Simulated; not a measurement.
Rg I, configuration [Rn] 5f14 6d10 7d1 (a chosen configuration; the ground configuration is not known). Calculated with a radial shooting solver on a logarithmic mesh with Libxc functionals: scalar-relativistic Kohn-Sham, BLYP, spin-polarised, spherical densities, finite nucleus; open shells are filled with parallel spins first (spin-orbit coupling, left out, can overturn this in heavy ions); Fermi nuclear charge, rms radius 6.05 fm (estimated from 0.836 A^(1/3) + 0.57 fm).

Radial electron density D(r) = 4 pi r^2 rho(r):

| r (bohr) | D(r) (e/bohr) | spin D(r) |
|---|---|---|
| 0.001873 | 111.5 | -8.60e-07 |
| 0.002685 | 141.6 | -0.00000101 |
| 0.003817 | 165.4 | -0.00000105 |
| 0.005471 | 174.7 | -9.70e-07 |
| 0.00778 | 164.6 | -8.65e-07 |
| 0.01115 | 147.6 | -5.83e-07 |
| 0.01586 | 156.1 | 0.00000304 |
| 0.02273 | 203.2 | 0.0000267 |
| 0.03232 | 232.0 | 0.000114 |
| 0.04632 | 196.4 | 0.000309 |
| 0.06639 | 194.8 | 0.000452 |
| 0.0944 | 230.6 | 0.000173 |
| 0.1353 | 169.0 | 0.0000353 |
| 0.1924 | 172.6 | 0.000750 |
| 0.2758 | 140.7 | 0.000133 |
| 0.3921 | 72.27 | 0.000891 |
| 0.562 | 70.94 | 0.00114 |
| 0.7991 | 39.24 | 0.000278 |
| 1.145 | 20.88 | 0.00592 |
| 1.629 | 10.11 | 0.00515 |
| 2.334 | 3.310 | 0.000222 |
| 3.319 | 0.6792 | 0.00718 |
| 4.758 | 0.09139 | 0.0333 |
| 6.819 | 0.08977 | 0.0883 |
| 9.697 | 0.1162 | 0.116 |
| 13.9 | 0.05233 | 0.0523 |
| 19.76 | 0.007479 | 0.00748 |
| 28.33 | 0.0002524 | 0.000252 |

D(r) has 6 maxima, at r = 0.00538, 0.0315, 0.0914, 0.215, 0.498, 8.95 bohr, and minima at 0.0125, 0.0561, 0.156, 0.411, 5.58 bohr, inside which lie 1.78, 10.53, 30.22, 62.73, 110.06 electrons.

Run time: the calculation behind this took 0.66 s on one thread (processor not recorded).
